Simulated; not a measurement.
Values are calculated unless marked as measured or tabulated.
Question: The mean radii <r> (bohr) of the occupied orbitals of an atom or ion are listed with their occupations. Level of theory: Dirac Kohn-Sham, BLYP, spin-unpolarised, spherical densities, finite nucleus; Fermi nuclear charge, rms radius of each element as measured or else 0.836 A^(1/3) + 0.57 fm (a radial shooting solver on a logarithmic mesh with Libxc functionals).

| orbital | occ. | <r> |
|---|---|---|
| 1s1/2 | 2 | 0.01240 |
| 2s1/2 | 2 | 0.05116 |
| 2p1/2 | 2 | 0.04100 |
| 2p3/2 | 4 | 0.05208 |
| 3s1/2 | 2 | 0.1336 |
| 3p1/2 | 2 | 0.1249 |
| 3p3/2 | 4 | 0.1448 |
| 3d3/2 | 4 | 0.1244 |
| 3d5/2 | 6 | 0.1301 |
| 4s1/2 | 2 | 0.2887 |
| 4p1/2 | 2 | 0.2858 |
| 4p3/2 | 4 | 0.3240 |
| 4d3/2 | 4 | 0.3183 |
| 4d5/2 | 6 | 0.3293 |
| 4f5/2 | 6 | 0.3132 |
| 4f7/2 | 8 | 0.3185 |
| 5s1/2 | 2 | 0.5902 |
| 5p1/2 | 2 | 0.6089 |
| 5p3/2 | 4 | 0.6898 |
| 5d3/2 | 4 | 0.7583 |
| 5d5/2 | 6 | 0.7862 |
| 6s1/2 | 2 | 1.298 |
| 6p1/2 | 2 | 1.443 |
| 6p3/2 | 2 | 1.702 |
| 5f5/2 | 6 | 1.144 |
| 5f7/2 | 4 | 1.183 |
| 7s1/2 | 1 | 3.399 |
| 6d3/2 | 2 | 2.634 |

Name the element and its charge. Open shells, if any, fill j = l - 1/2 first.

Answer: Z = 98, californium, charge +1: Cf+ in [Hg] 5f10 6p4 7s1 6d2. The 1s radius gives Z: for a bare nucleus <r> = (2 gamma + 1)/(2Z) with gamma = sqrt(1 - (Z/c)^2), 0.01223 bohr for Z = 98, and screening makes it slightly larger (0.01240 here). The occupations add up to 97, and the charge is Z minus that.

The run behind this needed 0.21 s (wall time) on one thread (processor not recorded).
